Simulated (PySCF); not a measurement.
## How methods differ on the ionisation energy of Fr⁷³⁺

Fr⁷³⁺ [Ne] 3s2 3p2 [3p1/2^2, M_J = 0] → Fr⁷⁴⁺ [Ne] 3s2 3p1 [3p1/2^1, M_J = 1/2], as a difference of total energies. Calculation: PySCF 2.14, in an even-tempered Gaussian basis (17 s from 28 bohr⁻², ratio 2.4; 14 p from 36 bohr⁻², ratio 2.4; 4 d from 120 bohr⁻², ratio 2.6; 4 f from 180 bohr⁻², ratio 2.6); the two-component X2C-1e Hamiltonian. Correlated levels: 1s2 frozen; the 44 highest virtual spinors dropped. "Screened" scales the spin-orbit matrix elements by Boettger's factors to mimic the two-electron term; Breit and QED terms are absent.

```
                    method  ionisation energy (eV)
           GHF (spin-free)                  9347.9
          GMP2 (spin-free)                  9348.9
 GHF (screened spin-orbit)                  9906.5
GMP2 (screened spin-orbit)                  9908.3
```

Breit and QED terms and the two-electron picture change are absent.

The spin-free rows relax to the high-spin LS determinant and lack the spin-orbit shift.

The labels give the starting determinants; with spin-orbit coupling the two ends relaxed to ⟨J²⟩ = 0.00, ⟨L²⟩ = 1.37, ⟨S²⟩ = 1.37 and ⟨J²⟩ = 0.75, ⟨L²⟩ = 2.06, ⟨S²⟩ = 0.81.

For comparison: 9890 ± 90 eV (theoretical estimate listed by NIST; NIST Atomic Spectra Database, ionization energies).
